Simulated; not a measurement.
The numbers below are computed, except where a source is named.
The radium ion Ra2+ inside a hard spherical wall (all orbitals vanish at R), configuration held at [Rn] and not refilled when levels cross. Code: a radial shooting solver on a logarithmic mesh with Libxc functionals. Model: scalar-relativistic Kohn-Sham, PBEsol, spin-polarised, spherical densities, finite nucleus; Fermi nuclear charge, rms radius 5.7211 fm. Eigenvalues in eV for spin up, with the zero of energy where the potential of the charges vanishes at infinity; a dash marks a level that is unbound or too diffuse for the functional's potential to be trusted. A positive occupied level is held by the wall or, in an anion where self-interaction has pushed it up, behind a barrier. The pressure on the wall is -dE/dV.

| R (bohr) | E (hartree) | kinetic (hartree) | e(5p) | e(5d) | e(6s) | e(6p) | e(7s, empty) | e(6d, empty) | pressure (GPa) |
|---|---|---|---|---|---|---|---|---|---|
| free | -24956.0867 | 28816.935 | -172.01 | -81.602 | -47.276 | -28.705 | -12.461 | -11.617 | 0 |
| 20 | -24956.0867 | 28816.935 | -172.01 | -81.602 | -47.276 | -28.705 | -12.461 | -11.617 | < 0.0001 |
| 12 | -24956.0867 | 28816.935 | -172.01 | -81.602 | -47.276 | -28.705 | -12.460 | -11.617 | < 0.0001 |
| 10 | -24956.0867 | 28816.935 | -172.01 | -81.602 | -47.276 | -28.705 | -12.454 | -11.615 | < 0.0001 |
| 7 | -24956.0866 | 28816.937 | -172.00 | -81.595 | -47.269 | -28.698 | -12.071 | -11.480 | 0.0187 |
| 5 | -24956.0674 | 28817.138 | -171.55 | -81.155 | -46.911 | -28.317 | -8.164 | -9.873 | 4.14 |
| 3.5 | -24955.5349 | 28820.718 | -166.29 | -76.137 | -42.727 | -23.068 | 15.174 | 0.998 | 231 |
| 2.5 | -24950.8682 | 28843.295 | -147.52 | -58.640 | -22.850 | 4.072 | 99.677 | 44.027 | 4590 |
| 2 | -24938.0787 | 28896.176 | -120.27 | -32.008 | 20.019 | 60.309 | 239.24 | 120.18 | 27700 |
| 1.5 | -24881.6361 | 29095.823 | -49.749 | 47.010 | 181.94 | 255.15 | 640.18 | 349.17 | 239000 |

Run times: 10 timed runs behind this needed 0.29 to 0.34 s of wall time each (median 0.32 s), on one thread (processor not recorded).
